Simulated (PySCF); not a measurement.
C$_{8}$H$_{7}$B, SMILES `B1C=Cc2ccccc21`, neutral singlet in the gas phase. 

Cartesian coordinates (Å):
SMILES: B1C=Cc2ccccc21
```xyz
16

B      1.5179    -1.5083     0.0187
C      2.5473    -0.3354    -0.1158
C      1.8385     0.8183    -0.1549
C      0.3740     0.5926    -0.0597
C     -0.6510     1.5189    -0.0657
C     -1.9791     1.0552     0.0367
C     -2.2506    -0.3004     0.1418
C     -1.1952    -1.2360     0.1471
C      0.1138    -0.7972     0.0467
H      1.7405    -2.6930     0.0856
H      3.6373    -0.3582    -0.1723
H      2.2579     1.8268    -0.2441
H     -0.4466     2.5898    -0.1485
H     -2.8017     1.7747     0.0333
H     -3.2847    -0.6439     0.2209
H     -1.4184    -2.3037     0.2302
```
Charge 0, multiplicity 1.

All levels are single points at this geometry (PBE0-D3(BJ)/def2-SVP); Pople sets use spherical d functions. Orbital energies aren't observables, and empty levels follow the basis.

```csv
level,HOMO (eV),LUMO (eV),gap (eV),dipole (D),"vertical IE, Delta-SCF (eV)"
PBE-D3(BJ)/def2-TZVP in PySCF,-5.63,-3.52,2.11,1.41,8.19
PBE0-D3(BJ)/def2-TZVP in PySCF,-6.51,-2.67,3.84,1.28,8.22
B3LYP/3-21G in PySCF,-6.11,-2.56,3.55,1.38,–
B3LYP/6-311+G** in PySCF,-6.32,-2.85,3.47,1.27,–
B3LYP/6-31G* in PySCF,-5.98,-2.46,3.52,1.31,7.97
HF/6-31G* in PySCF,-8.02,1.25,9.27,1.08,–
```
